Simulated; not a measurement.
Basis sets compared for HAT-CN (C18N12). Charge 0, multiplicity 1. Geometry r2SCAN-D4/def2-SVP. The program on 4 threads of AMD EPYC 7R13 on a shared host and a share (37 GiB) of an NVIDIA H100 80GB HBM3; times are rough, and most runs start from earlier orbitals.

```tsv
atom	x (Å)	y (Å)	z (Å)
N1	2.725	-4.060	-3.690
C2	2.065	-3.432	-2.966
C3	1.230	-2.683	-2.070
N4	1.611	-1.459	-1.734
C5	0.823	-0.772	-0.899
C6	1.218	0.580	-0.510
N7	2.356	1.087	-1.000
C8	2.691	2.314	-0.631
C9	3.909	2.870	-1.149
N10	4.891	3.344	-1.556
C11	1.865	3.073	0.264
C12	2.244	4.402	0.656
N13	2.573	5.476	0.958
N14	0.739	2.573	0.750
C15	0.399	1.334	0.377
C16	-0.839	0.756	0.898
N17	-1.592	1.485	1.730
C18	-2.707	0.938	2.188
C19	-3.526	1.708	3.081
N20	-4.206	2.313	3.806
C21	-3.095	-0.391	1.806
C22	-4.308	-0.970	2.312
N23	-5.295	-1.417	2.735
N24	-2.351	-1.113	0.982
C25	-1.223	-0.561	0.519
C26	-0.382	-1.335	-0.391
N27	-0.765	-2.571	-0.731
C28	0.016	-3.251	-1.557
C29	-0.382	-4.579	-1.930
N30	-0.683	-5.658	-2.247
```

Single mean-field runs in def2-SVP, def2-TZVP are fitted with def2-universal-jkfit.

Binding counts from free atoms (N quartet, C triplet) in the same basis, without a counterpoise term.

| level | functions | energy (Eh) | HOMO (eV) | LUMO (eV) | binding per atom (eV) | wall time |
| --- | --- | --- | --- | --- | --- | --- |
| PBE-D4/def2-SVP | 420 | -1340.3447 | -7.80 | -5.31 | 6.55 | 2.4 s |
| PBE0-D4/def2-SVP | 420 | -1340.3080 | -9.26 | -4.74 | 6.23 | 2.5 s |

Task: Estimate the rows for PBE-D4/def2-TZVP, PBE0-D4/def2-TZVP (with forces).

Result: 
```
                          level  functions  energy (Eh)  HOMO (eV)  LUMO (eV)  binding per atom (eV)  wall time
               PBE-D4/def2-TZVP        930   -1341.8022      -7.98      -5.44                   6.43      3.7 s
PBE0-D4/def2-TZVP (with forces)        930   -1341.7639      -9.26      -4.79                   6.11      4.9 s
```
